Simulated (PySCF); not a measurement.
**First hyperpolarisability: `C1=CC=C(B(F)F)N=C1`, C5H4BF2N**

Cartesian coordinates in Å; atom numbers follow the order of the lines, from 1:
```xyz
13

F     2.8842   -1.2430   -0.9195
B     2.2642   -0.1353   -0.5859
F     2.9666    0.9861   -0.6231
C     0.7618   -0.1065   -0.1522
C     0.1381    1.1030    0.1830
C    -1.2004    1.0911    0.5684
C    -1.8659   -0.1291    0.6050
C    -1.1621   -1.2857    0.2528
N     0.1109   -1.2825   -0.1141
H     0.7036    2.0365    0.1384
H    -1.7148    2.0176    0.8354
H    -2.9154   -0.1935    0.9013
H    -1.6642   -2.2603    0.2717
```

Computed with quadratic response CAM-B3LYP/aug-cc-pVDZ first hyperpolarisability, Taylor convention, gas phase in PySCF 2.14.0. Geometry: PBE0-D3(BJ)/def2-SVP.

Problem. Give β for the processes computed.

Solution. In 10⁻³⁰ esu, Taylor convention; the vector part is βᵢ = ⅓ Σⱼ (βᵢⱼⱼ + βⱼᵢⱼ + βⱼⱼᵢ); β∥ is 3/5 of the vector part along the dipole, the dipole points from − to +:
| process | λ (nm) | β vector norm | β∥ | β HRS | depolarisation ratio |
| --- | --- | --- | --- | --- | --- |
| static β(0;0,0) | ∞ | 0.33 | 0.17 | 0.36 | 1.73 |
| second harmonic β(−2ω;ω,ω) | 1907 | 0.41 | 0.21 | 0.39 | 1.81 |
| Pockels β(−ω;ω,0) | 1907 | 0.36 | 0.19 | – | – |
| second harmonic β(−2ω;ω,ω) | 1064 | 0.61 | 0.32 | 0.48 | 2.00 |
| Pockels β(−ω;ω,0) | 1064 | 0.41 | 0.22 | – | – |

Problem. Which lowest excitations, dipole and polarisabilities go with it?

Solution. S1 4.38 eV (f = 0.003); S2 5.13 eV (f = 0.001); S3 5.33 eV (f = 0.079); dipole 3.79 D; isotropic α 76.7 au static, 77.0 au at 1907 nm, 77.6 au at 1064 nm, 77.8 au at 953.5 nm, 80.7 au at 532 nm.

Cost: the PySCF run behind this (13 atoms in its input) needed 73 s on one thread of Arm Neoverse V1, with a peak memory of 1 GiB. The host was shared, so the time is rough.
